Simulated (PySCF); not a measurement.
These are PBE-D3(BJ)/def2-TZVP // BP86-D3(BJ)/def2-SVP (PySCF 2.14.0) values and carry that method's errors. Isolated molecules, 0 K electronic values unless said otherwise. One relaxed conformer stands for a flexible species; it need not be the lowest. 

Reference species: [Ti(OCH3)4] (neutral, multiplicity 1).

* **charge on the central atom (meta-Löwdin)**: 1.27 e
* **coordination number**: 4
* **LUMO**: -1.78 eV

Changed species: [Ti(OCH3)(SH)3] (3 of 4 OCH3 replaced by SH; the reference has 0 of 4 OCH3 replaced by SH).

Problem. Predict the effect on the charge on the central atom (meta-Löwdin), coordination number and LUMO.

Solution. the charge on the central atom (meta-Löwdin) drops by 0.27 e, to 1.00 e; the coordination number hardly moves; the LUMO falls by 1.65 eV, to -3.43 eV.
